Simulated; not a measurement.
All-electron atom: Cm V in [Hg] 5f6.25 6p5.75 (fractional occupations, a model configuration).

Method: non-relativistic Kohn-Sham, PBE, spin-polarised, spherical densities, point nucleus; open shells are filled with parallel spins first (spin-orbit coupling, left out, can overturn this in heavy ions); relativity is left out, which matters for an element this heavy; computed with a radial shooting solver on a logarithmic mesh with Libxc functionals.

Energy parts (eV):
part                       energy
total                  -772642.62
kinetic                 772496.34
electron-nucleus      -1829107.94
Hartree                 296637.76
exchange-correlation    -12668.79

Orbitals (lengths in bohr, moments of r in powers of bohr; r(max) is where P^2 peaks; r(90%) holds 90 % of the orbital's charge):
orbital  occ.  eigenvalue (eV)      <r^2>  r(90%)   r(max)       <r^4>
1s up       1        -109788.6  0.0003312  0.0280  0.01046   2.760e-07
1s down     1        -109788.6  0.0003312  0.0280  0.01046   2.760e-07
2s up       1        -19242.24   0.005070   0.101  0.05651  0.00004289
2s down     1        -19242.15   0.005069   0.101  0.05651  0.00004289
2p up       3        -18645.70   0.003718  0.0893  0.04371  0.00002652
2p down     3        -18645.65   0.003718  0.0893  0.04371  0.00002652
3s up       1        -4948.775    0.03035   0.237   0.1523    0.001361
3s down     1        -4947.629    0.03035   0.237   0.1523    0.001361
3p up       3        -4654.245    0.02762   0.230   0.1426    0.001175
3p down     3        -4653.191    0.02762   0.230   0.1426    0.001175
3d up       5        -4103.931    0.02081   0.206   0.1109   0.0007433
3d down     5        -4103.158    0.02081   0.206   0.1109   0.0007431
4s up       1        -1307.009     0.1343   0.491   0.3304     0.02551
4s down     1        -1306.583     0.1343   0.491   0.3304     0.02548
4p up       3        -1168.990     0.1342   0.495   0.3266     0.02599
4p down     3        -1168.532     0.1342   0.495   0.3267     0.02595
4d up       5        -911.1252     0.1318   0.499   0.3134     0.02640
4d down     5        -910.5684     0.1317   0.499   0.3135     0.02634
4f up       7        -552.3082     0.1208   0.495   0.2636     0.02532
4f down     7        -551.4201     0.1207   0.495   0.2637     0.02522
5s up       1        -320.0044     0.5544   0.991   0.6719      0.4281
5s down     1        -316.1614     0.5517   0.989   0.6705      0.4242
5p up       3        -265.0525     0.5999    1.04   0.6900      0.5098
5p down     3        -261.0418     0.5968    1.03   0.6884      0.5052
5d up       5        -168.0938     0.7301    1.16   0.7341      0.7926
5d down     5        -163.7799     0.7272    1.16   0.7318      0.7897
5f up    6.25         -55.2436      1.343    1.65   0.8685       3.222
5f down     0         -50.9689      1.395    1.69   0.8659       3.586
6s up       1         -77.3077      2.581    2.15    1.413       9.352
6s down     1         -74.4823      2.660    2.18    1.427       9.959
6p up       3         -60.8738      3.123    2.38    1.528       13.94
6p down  2.75         -58.5658      3.240    2.42    1.549       15.04

The highest occupied level is 5f up at -55.244 eV. Summed over all electrons, <r^2> = 48.44 bohr^2, which gives a Langevin (diamagnetic) susceptibility term of -38.4 x 10^-6 cm^3/mol. The spin density at the nucleus is -0.411 e/bohr^3 (1s -0.026, 2s -0.438, 3s -1.092, 4s 0.160, 5s -4.479, 6s 5.462). Spin moment in Bohr magnetons: 6.5. The electron density at the nucleus is 6.395e+05 e/bohr^3.

The run behind this took 0.35 s on one thread (processor not recorded).
